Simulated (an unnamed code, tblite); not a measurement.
Removing and adding an electron: ZrCp2MeH (C11H14Zr). Charge 0, multiplicity 1. Geometry: r2SCAN-D4/def2-SVP. The unnamed code, gas phase; energy differences of separate SCF runs; the oxidised species was run as a doublet alone; the reduced species was run as a doublet alone.

```xyz
26

Zr   -0.142    0.284   -0.104
C     0.225    1.489    2.092
C     1.357    1.780    1.282
C     2.055    0.563    1.062
C     1.361   -0.477    1.750
C     0.235    0.101    2.392
H    -0.531    2.206    2.415
H     1.638    2.760    0.899
H     2.972    0.447    0.481
H     1.661   -1.525    1.800
H    -0.506   -0.430    2.991
C    -1.019   -0.646   -2.290
C    -0.954   -1.742   -1.392
C     0.410   -1.957   -1.063
C     1.190   -1.003   -1.784
C     0.306   -0.199   -2.549
H    -1.931   -0.209   -2.702
H    -1.803   -2.304   -1.002
H     0.796   -2.739   -0.407
H     2.278   -0.918   -1.762
H     0.589    0.618   -3.212
C    -2.291    0.358    0.511
H    -3.061   -0.244    0.005
H    -2.316    1.372    0.022
H    -2.587    0.514    1.559
H     0.067    1.903   -0.992
```

In the def2 sets Zr takes a core potential; there is no spin–orbit coupling. The xTB rows come from tblite.

**Question.** Estimate orbital energies and vertical ionisation energies and electron affinities at: GFN1-xTB; GFN2-xTB; PBE-D4/def2-SVP; PBE0-D4/def2-SVP.

**Answer.** 
| level | −HOMO (eV) | vertical IE (eV) | −LUMO (eV) | vertical EA (eV) | HOMO–LUMO gap (eV) | IE − EA (eV) | remarks |
| --- | --- | --- | --- | --- | --- | --- | --- |
| GFN1-xTB | 10.60 | 12.97 | 8.58 | 5.98 | 2.02 | 6.99 | – |
| GFN2-xTB | 9.26 | 11.73 | 7.14 | 4.45 | 2.13 | 7.28 | – |
| PBE-D4/def2-SVP | 5.56 | 8.09 | 1.89 | -0.33 | 3.67 | 8.42 | HOMO above zero (-1 doublet) |
| PBE0-D4/def2-SVP | 6.76 | 8.42 | 1.00 | -0.39 | 5.76 | 8.81 | HOMO above zero (-1 doublet) |

   A HOMO above zero means that the electron is unbound at that level or that self-interaction error raises the level; the energy of removing that electron tells which. Raw xTB energy differences between charge states are shifted by several eV; the methods need an empirical correction for them. Sets without diffuse functions give affinities that are too small. A negative affinity means that the extra electron isn't bound; its size then hangs on the basis.

Wall times with 26 atoms in the input: PBE-D4/def2-SVP single point in the unnamed code (3 runs), 6.5 to 21 s each on 4 threads; PBE0-D4/def2-SVP single point in the unnamed code (3 runs), 11 to 78 s each on 4 threads. They ran on Arm Neoverse V2. The hosts were shared with other jobs. The unnamed code was a development build.
